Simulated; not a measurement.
The bohrium ion Bh+, 106 electrons, occupied as [Rn] 5f14 6d4 7s2 (the NIST ground configuration). Calculated with a radial shooting solver on a logarithmic mesh with Libxc functionals: scalar-relativistic Kohn-Sham, PBE, spin-polarised, spherical densities, point nucleus; open shells are filled with parallel spins first (spin-orbit coupling, left out, can overturn this in heavy ions).

Normalised radial functions P(r) = r R(r), r in bohr:

r         5f down    6d up  6d down
0.001028   0.0000   0.0000   0.0000
0.001635   0.0000   0.0001   0.0001
0.002621   0.0000   0.0002   0.0002
0.004168   0.0000   0.0007   0.0007
0.006682   0.0001   0.0025   0.0025
0.01063    0.0005   0.0078   0.0077
0.01704    0.0027   0.0232   0.0230
0.02732    0.0127   0.0610   0.0606
0.04344    0.0525   0.1271   0.1263
0.06965    0.1807   0.1770   0.1758
0.1108     0.4475   0.0696   0.0691
0.1776     0.6750  -0.1964  -0.1951
0.2824     0.2884  -0.1300  -0.1289
0.4528    -0.7517   0.3183   0.3163
0.726     -1.2079   0.1127   0.1095
1.155     -0.7281  -0.5790  -0.5756
1.851     -0.2070  -0.7617  -0.7455
2.944     -0.0272  -0.4311  -0.4410
4.72      -0.0011  -0.1092  -0.1305
7.506     0.0000  -0.0095  -0.0150

5f down: eigenvalue -45.273 eV, 1 radial node at r = 0.326 bohr, <r> = 0.827 bohr, 90 % of the charge inside 1.27 bohr. 6d up: eigenvalue -13.876 eV, 3 radial nodes at r = 0.126, 0.325, 0.784 bohr, <r> = 2.03 bohr, 90 % of the charge inside 3.08 bohr. 6d down (empty): eigenvalue -11.503 eV, 3 radial nodes at r = 0.126, 0.324, 0.782 bohr, <r> = 2.08 bohr, 90 % of the charge inside 3.22 bohr.

Timing: the calculation behind this took 0.42 s on one thread (processor not recorded).
